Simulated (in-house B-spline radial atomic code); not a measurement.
Successive ionisation energies of einsteinium; each step leads to the configuration of the next row (after the last: bare). NIST's values go from ground level to ground level; the uncertainty of those that are theory runs from under 0.1 % in few-electron ions to several per cent in heavy many-electron ones. Computed with an all-electron radial atomic-structure program (B-spline basis): non-relativistic Hartree-Fock, average of the configuration, point nuclei.

This level leaves out relativity, spin-orbit splitting included, which matters for heavy ions.

```csv
ion,configuration,ionisation energy (eV),tabulated value (eV),tabulated kind,computed minus tabulated (eV),highest orbital,largest mean radius (bohr)
Es86+,[Ne] 3s2 3p1,12068.6,14030,tabulated theory,-1961,3p,0.1458
Es87+,[Ne] 3s2,12391.9,14460,tabulated theory,-2068,3s,0.14542
Es88+,[Ne] 3s1,12559.8,14700,tabulated theory,-2140,3s,0.14499
Es89+,[He] 2s2 2p6,29047.0,29700,tabulated theory,-653,2p,0.062688
Es90+,[He] 2s2 2p5,29493.1,30100,tabulated theory,-607,2p,0.062495
Es91+,[He] 2s2 2p4,?,?,tabulated theory,?,?,?
Es92+,[He] 2s2 2p3,30393.6,31100,tabulated theory,-706,2p,0.062114
Es93+,[He] 2s2 2p2,?,?,tabulated theory,?,?,?
Es94+,[He] 2s2 2p1,?,?,tabulated theory,?,?,?
Es95+,[He] 2s2,31872.8,38900,tabulated theory,-7027,2s,0.061549
Es96+,[He] 2s1,32272.3,39451.4,tabulated theory,-7179,2s,0.061376
Es97+,1s2,131668.7,154344,tabulated theory,-22675,1s,0.015209
Es98+,1s1,133349.4,156927,tabulated theory,-23578,1s,0.015152
```

Question: Fill in the row of Es91+.

Answer: ionisation energy (eV): 29942.0; tabulated value (eV): 30700; computed minus tabulated (eV): -758; highest orbital: 2p; largest mean radius (bohr): 0.062304.

Question: Fill in the row of Es93+.

Answer: ionisation energy (eV): 30848.1; tabulated value (eV): 37400; computed minus tabulated (eV): -6552; highest orbital: 2p; largest mean radius (bohr): 0.061925.

Question: Fill in the row of Es94+.

Answer: ionisation energy (eV): 31305.3; tabulated value (eV): 38100; computed minus tabulated (eV): -6795; highest orbital: 2p; largest mean radius (bohr): 0.061736.

Question: Where is the largest jump?

Answer: From Es96+ to Es97+, by a factor of 4.08 (32272 to 131670 eV); the highest orbital goes from 2s to 1s.

Timing: 13 timed runs behind this took 0.02 to 0.05 s of wall time each (median 0.03 s), on one thread (processor not recorded).
